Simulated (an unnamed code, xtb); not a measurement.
**Isomers of C4H7NSSi in order of energy**

6 gas-phase structures of C4H7NSSi, from a drawn sample of its isomers (lower ones may exist). Each was relaxed with GFN2-xTB:

A. `Nc1ccc([SiH3])s1`, a singlet
B. `Nc1sccc1[SiH3]`, a singlet
C. `Nc1ccsc1[SiH3]`, a singlet
D. `Nc1cc([SiH3])cs1`, a singlet
E. `Nc1csc([SiH3])c1`, a singlet
F. `Nc1cscc1[SiH3]`, a singlet

Problem. Make a reasoned guess at their ranking by r2SCAN-D4/def2-SVP single-point energy.

Solution. Calculated order at r2SCAN-D4/def2-SVP: C (0.0), A (1.4), E (2.0), F (2.4), B (2.6), D (4.6) kcal/mol. Less than 1 kcal/mol parts A and E; E and F; F and B, so the order within those pairs means little.

Energies above the lowest of each column, in kcal/mol; the last columns are at PBE-D3(BJ)/def2-SVP geometries:

```csv
structure,GFN2-xTB,HF/STO-3G,r2SCAN-D4/def2-SVP,PBE-D3(BJ)/def2-SVP,CCSD(T)/def2-SVP + ΔMP2/def2-TZVPP
C,0.2,0.8,0.0,0.0,0.0
A,0.9,0.0,1.4,1.5,2.5
E,1.1,0.2,2.0,2.0,1.4
F,0.2,0.6,2.4,2.1,1.6
B,0.0,0.5,2.6,2.3,3.3
D,1.6,0.1,4.6,3.8,4.3
```

CCSD(T)/def2-SVP + ΔMP2/def2-TZVPP puts C lowest; HF/STO-3G picks A. CCSD(T)/def2-SVP + ΔMP2/def2-TZVPP orders those it was run on as C (0.0), E (1.4), F (1.6), A (2.5), B (3.3), D (4.3) kcal/mol. Less than 1 kcal/mol parts E and F; F and A; A and B, so the order within those pairs means little. Flexible structures stand in one conformer each, not always the lowest. ΔMP2 is the change of the MP2 energy from the smaller to the larger basis.

Over these structures GFN2-xTB departs from r2SCAN-D4/def2-SVP by 1.1 kcal/mol on average once a common shift is removed. The r2SCAN-D4/def2-SVP energy: about 3.6 s on a shared host. (unnamed code, xtb 6.7.1.)
